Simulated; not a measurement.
C2H6GeS can be A, `S=C[CH2][GeH3]`, or B, `C[C](=S)[GeH3]`.

Program: an electronic-structure code. Geometries: PBE0-D4/def2-TZVP. ΔE: electronic, gas phase. CBS: MP2 limit from def2 TZ/QZ plus the TZ coupled-cluster correction, frozen cores. Functionals use def2-TZVPP. B3LYP here is the variant with VWN-RPA as its local correlation; programs differ in this. For Ge outer-core shells are correlated without core-valence functions, which leaves a few kJ/mol of doubt a bond. Scalar relativity is left out up to krypton. One conformer a species, not always the lowest.

(1) Which is lower in electronic energy at CCSD(T)/CBS, and by how much? (Best estimate.)

(2) Give E(B) − E(A) in kcal/mol with PBE0-D4, HF/def2-TZVPP, CCSD/def2-TZVPP, MP2/def2-TZVPP, ωB97M-V, B3LYP, r2SCAN-D4. (Best estimate.)

Largest T1 diagnostic: 0.015.

Results:

(1) The calculation gave: A, by 1.8 kcal/mol.

(2) Computed: PBE0-D4 2.4, HF/def2-TZVPP 2.6, CCSD/def2-TZVPP 2.1, MP2/def2-TZVPP 2.2, ωB97M-V 2.1, B3LYP 2.4, r2SCAN-D4 2.4. None reverses the order clearly.

Wall times of runs on species here (10 atoms): PBE0-D4/def2-TZVPP single point (2 runs), 3.1 to 5.5 s each; CCSD(T)/def2-TZVPP single point (2 runs), 2.2 to 3.7 min each. They ran on 4 threads of Arm Neoverse N1 or Arm Neoverse V2. The hosts were shared, so the times are rough. The program was a development build.
